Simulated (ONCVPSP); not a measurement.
**Scattering properties, ONCV potential for Th**

Th (Z = 90), optimised norm-conserving Vanderbilt (ONCV), made with ONCVPSP 4.0.1 (PW91, scalar-relativistic). Core [Xe] 4f14 5d10, reference 6s2 6p6 6d2 7s2. Waves: 6s+7s: rc 2.45 bohr, ncon 4, nbas 9, qcut 5.2 1/bohr, 3 projectors, debl 1.5 Ha; 6p: rc 2.65 bohr, ncon 4, nbas 7, qcut 4.3 1/bohr, 1 projector; 6d: rc 2.85 bohr, ncon 3, nbas 7, qcut 3.1 1/bohr, 1 projector; f scattering state at 0.3 Ha: rc 2.70 bohr, ncon 4, nbas 8, qcut 4.6 1/bohr, 2 projectors, debl 1.7 Ha. Local part: polynomial inside 1.65 bohr (lpopt 2, dvloc0 -1 Ha). Core correction: none.

In the f channel the program set the typed energies aside and used -0.141, 1.559 Ha.

The phase is arctan(r·R′/R) of the radial function R(r), unwrapped; energies in Ha, scanned from -3 to 5 Ha. A pole is an energy at which the radial function vanishes at the test radius. The pseudo phase is shifted by a multiple of π to meet the all-electron one at the reference energy, and phase errors are pseudo minus all-electron; the curves can meet again beyond the range given. Levels narrower than the energy grid can be missing from the lists of poles.

```csv
channel,radius (bohr),reference energy (Ha),"poles, all-electron","poles, pseudo",unbroken range about the reference energy with phases within 0.05 rad,phase error 1 Ha above the reference energy (rad)
s,2.49,-0.16,"-1.49, 3.05","-1.49, 3.05",below 4.9,+0.000
p,2.69,-0.86,"-0.56, 3.34","-0.56, 1.35, 4.73",below 0.0,-0.091
d,2.89,-0.11,"0.55, 4.03","0.52, 2.47",below 0.9,-0.040
f,2.73,-0.14,"-0.02, 2.54","-0.02, 2.58",below 3.5,+0.009
```

Phases in the f channel:

```csv
E (Ha),all-electron,pseudo
-2.98,1.399,1.399
-2.54,1.383,1.383
-2.10,1.362,1.361
-1.66,1.331,1.330
-1.22,1.280,1.280
-0.78,1.173,1.173
-0.34,0.483,0.483
0.10,-1.721,-1.721
0.54,-2.158,-2.155
0.98,-3.558,-3.551
1.42,-4.375,-4.375
1.86,-4.576,-4.576
2.30,-4.673,-4.670
2.74,-4.743,-4.735
3.18,-4.816,-4.794
3.62,-4.938,-4.867
4.06,-5.370,-4.992
4.50,-7.210,-5.343
4.94,-7.620,-6.739
```

The ONCVPSP run behind this took 4.7 s (wall time) on one thread (processor not recorded).
